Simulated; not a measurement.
CH₆Al₂O, SMILES `[CH3][Al]([OH])[AlH2]`, one more setting.

```yaml
crystal:
  periodic: [false, false, false]
  atoms:
    - {symbol: C, position_ang: [-1.109319, -0.154946, -1.575112]}
    - {symbol: Al, position_ang: [0.096666, -0.455108, 0.001193]}
    - {symbol: O, position_ang: [0.572463, -2.164150, 0.212575]}
    - {symbol: Al, position_ang: [0.917736, 1.363553, 1.674088]}
    - {symbol: H, position_ang: [-1.285878, -1.056146, -2.029936]}
    - {symbol: H, position_ang: [-1.983845, 0.306004, -1.190220]}
    - {symbol: H, position_ang: [-0.654032, 0.575192, -2.264312]}
    - {symbol: H, position_ang: [1.185459, -2.404492, 0.917349]}
    - {symbol: H, position_ang: [0.205041, 1.775858, 2.972776]}
    - {symbol: H, position_ang: [2.288509, 2.181330, 1.338257]}
basis:
  gaussian: {orbitals: cc-pVTZ-DK}
total_charge: 1
magnetization: {spin_polarized: true, initial_magnetization: 1}
hamiltonian: {xc: {name: HSE06}, dispersion: d3bj}
output: {forces: true}
```

```sh
$ dft run in.yaml --threads 2 --pin off --events-out ev --progress --plain --max-ram 4352MiB
```

It prints (some lines left out):

```
Functional definition: HSE06
1275 factors; their error is unknown
127 factors; integrals over basis functions are off by at most 8.0e-7 eV
mean field evaluation 1: about -16361.7663 eV, gradient 7.6e1 eV
mean field evaluation 2: about -16160.3857 eV, gradient 1.6e2 eV
mean field evaluation 4: about -16382.9300 eV, gradient 2.0e1 eV
mean field evaluation 8: about -16384.9788 eV, gradient 4.1e-1 eV
mean field evaluation 16: about -16385.0868 eV, gradient 1.2e-3 eV
mean field -16385.08684526 eV, -602.1408353526 hartree, gradient 7.3e-5 eV, S^2 0.760143; 0 other end points of the search recorded, 0 dependent functions left out
reference -16385.08689892 eV, -602.1408373245 hartree; 23, 22 occupied and 189, 190 virtual orbitals, 1275 factors
Total energy: -16385.20955184 eV, -602.1453447363 hartree
Relativity: scalar
Atom 0 at    -1.109319    -0.154946    -1.575112 Å, force     1.371037     3.057813     0.684716 eV/Å
Atom 1 at     0.096666    -0.455108     0.001193 Å, force    -0.015641    -3.406853    -1.102146 eV/Å
Atom 2 at     0.572463    -2.164150     0.212575 Å, force    -0.197318     2.624088     0.385388 eV/Å
Atom 3 at     0.917736     1.363553     1.674088 Å, force     1.305469     1.470713     0.491750 eV/Å
Atom 4 at    -1.285878    -1.056146    -2.029936 Å, force    -0.258102    -2.522237    -0.898875 eV/Å
Atom 5 at    -1.983845     0.306004    -1.190220 Å, force    -1.052655     0.302112     0.431330 eV/Å
Atom 6 at    -0.654032     0.575192    -2.264312 Å, force     0.064062    -0.339418     0.224868 eV/Å
Atom 7 at     1.185459    -2.404492     0.917349 Å, force    -0.120884    -0.304583    -0.223032 eV/Å
Atom 8 at     0.205041     1.775858     2.972776 Å, force    -0.725546    -0.271452     0.410849 eV/Å
Atom 9 at     2.288509     2.181330     1.338257 Å, force    -0.370421    -0.610185    -0.404848 eV/Å
Dipole moment:     0.068399     0.575286     0.255759 e Å
```

It took 10 s on 2 threads of an Arm Neoverse V1 on a shared host, with 0.63 GiB of host memory at the peak.
